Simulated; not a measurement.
GeHMe3 (C₃H₁₀Ge). Charge 0, multiplicity 1. Geometry PBE-D4/def2-SVP, basis def2-TZVP.

```xyz
14

C    -0.3821    1.1605    1.4111
C     0.5010   -1.7607    0.3646
C    -0.4591    0.4856   -1.7428
Ge    0.4953    0.1668   -0.0478
H     1.9681    0.6630   -0.1902
H     0.1532    1.0067    2.3690
H    -1.4277    0.8147    1.5370
H    -0.3986    2.2467    1.1924
H     0.9940   -2.3343   -0.4452
H    -0.5372   -2.1336    0.4732
H     1.0429   -1.9587    1.3107
H     0.0208   -0.0680   -2.5741
H    -0.4588    1.5640   -1.9972
H    -1.5116    0.1473   -1.6609
```

```json
{"run": "A", "HOMO (eV)": "-7.02", "LUMO (eV)": "0.26"}
{"run": "B", "HOMO (eV)": "-10.62", "LUMO (eV)": "2.82"}
{"run": "C", "HOMO (eV)": "-6.89", "LUMO (eV)": "0.24"}
{"run": "D", "HOMO (eV)": "-7.29", "LUMO (eV)": "1.03"}
{"run": "E", "HOMO (eV)": "-8.26", "LUMO (eV)": "1.02"}
{"run": "F", "HOMO (eV)": "-8.44", "LUMO (eV)": "1.53"}
```

Problem. The runs used BLYP, PBE, PBE0, r2SCAN, r2SCAN0, ωB97X-V. Estimate which is which.

Solution. A PBE (0 % exact exchange); B ωB97X-V (range-separated); C BLYP (0 % exact exchange); D r2SCAN (0 % exact exchange); E PBE0 (25 % exact exchange); F r2SCAN0 (25 % exact exchange). Exact exchange lowers occupied and raises empty levels; among semilocal functionals meta-GGAs tend to open the gap a little, and such runs are hard to tell apart. The gap grows from 7.13 eV (BLYP) to 13.44 eV (ωB97X-V).

Run times: 6 timed runs behind this (inputs of 14 atoms) needed 2.2 to 8 s of wall time each (median 3.9 s), on 4 threads of Arm Neoverse V1. Of these: PBE-D4/def2-TZVP single point, 2.5 s; wB97X-V/def2-TZVP single point, 8 s. Launch command: `dft run in.yaml --threads 4 --pin off --events-out ev --progress --plain --max-ram 4787MiB`. Each time covers all that its run computed. The hosts were shared, and the program was a development build.
